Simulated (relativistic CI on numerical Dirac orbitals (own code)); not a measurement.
# Lr⁶⁹⁺: what numerical and physical settings do to a radial Dirac CI calculation

Reference input:

```
atom Lr  Z=103  charge=69  electrons=34
nucleus A=266  rms_radius_fm=5.9465
hamiltonian dirac-coulomb  breit=on  qed=on  c_scale=1
orbitals kli  potential=per-configuration
slater_scale 1
correlation none
mixing on
grid step=0.0125 r_max=2.1
scf mixing=0.4 start=green max_iterations=150 tolerance=2e-08 node_fill=0.05
configurations
  [Ar] 3d10 4s2 4p4
  [Ar] 3d10 4s2 4p3 4d
  [Ar] 3d10 4s 4p5
  [Ar] 3d10 4s2 4p2 4d2
  [Ar] 3d10 4p6
end
```

Computed lowest total energy -33300.10933 Ha, first excitation 108787.6 cm⁻¹, 50 SCF steps. Runs with settings changed; * marks those that are bad on purpose (the QED terms keep the true α when c is scaled):

| Changed | Outcome | Lowest level | ΔE (Ha) | First excitation (cm⁻¹) | SCF steps | Message |
| --- | --- | --- | --- | --- | --- | --- |
| SCF mixing 0.1, end of the grid at 3.15 bohr | converged | 4s2 4p4 3P_2 | -6.62e-10 | 108787.6 | 55 |  |
| Slater scale 1.2 | converged | 4s2 4p4 3P_2 | -0.0478 | 126844.8 | 50 |  |
| start potential bare | converged | 4s2 4p4 3P_2 | -1.05e-09 | 108787.6 | 50 |  |
| nuclear radius 5.3519 fm | converged | 4s2 4p4 3P_2 | -7.32 | 108794.9 | 50 |  |
| speed of light × 0.4 * | not converged |  |  |  | 1 | SCF of 1s2 2s2 2p6 3s2 3p6 3d10 4s2 4p4 stopped: an orbital could not be found |
| end of the grid at 0.32 bohr * | not converged |  |  |  | 9 | orbital 2s not found |
